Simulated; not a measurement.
The gradient vanishes at this geometry of CH3Se (charge -1), reached from a start meant as [CH3Se]−.

```xyz
5

C      2.0029    -0.0104     0.0424
Se     0.2820    -0.0015     0.0060
H     -0.7434    -0.7804    -1.0656
H     -0.7516     1.3052    -0.1704
H     -0.7898    -0.5129     1.1877
```
Charge -1, spin multiplicity 1.

Question: Is this stationary point a minimum or a saddle point for PBE-D3(BJ)/def2-TZVPD, restricted? Give the evidence from the Hessian.

Answer: Minimum. Vibrational wavenumbers (cm⁻¹): 424, 424, 828, 828, 870, 931, 931, 1020, 1447. The finite-difference Hessian keeps the D3 coordination weights fixed. Another start of this set ends 180.8 kcal/mol lower at this level (the intended structure, bonds C1–Se2, C1–H3, C1–H4, C1–H5; C3v).
